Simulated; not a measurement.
The same carbene extrusion along the group F, Cl, Br, I.

Calculated with an electronic-structure code (gas phase, PBE0-D4/def2-TZVP geometries, no zero-point term in ΔE). CBS: MP2 limit from def2 TZ/QZ plus the TZ coupled-cluster correction, frozen cores. This one scheme is used for every species. Functionals use def2-TZVPP. Triplets are unrestricted, without spin–orbit coupling. def2 core potentials past Kr. For Br, I outer-core shells are correlated without core-valence functions, which leaves a few kJ/mol of doubt a bond. Scalar relativity is left out up to krypton.

```
                              reaction  CCSD(T)/CBS(def2) (kcal/mol)
  `CC(C)F` → `CCF` + `[CH2]` (triplet)                         108.6
`CC(C)Cl` → `CCCl` + `[CH2]` (triplet)                         107.2
`CC(C)Br` → `CCBr` + `[CH2]` (triplet)                             ?
  `CC(C)I` → `CCI` + `[CH2]` (triplet)                         106.4
```

Q: Fill in the missing values. (An estimate is asked.)

A: The calculation gave: `CC(C)Br` → `CCBr` + `[CH2]` (triplet): +107.0 kcal/mol.

Largest T1 diagnostic: 0.011, for `[CH2]` (triplet).

Wall times of runs on species here (3 to 11 atoms): PBE0-D4/def2-TZVPP single point (9 runs), 0.5 to 4.1 s each; PBE0-D4/def2-TZVP vibrational analysis (9 runs), 1.9 s to 3.4 min each. They ran on 2 to 4 threads of various AMD EPYC and Arm Neoverse processors (where recorded). Some hosts were shared, so the times are rough. The program was a development build.
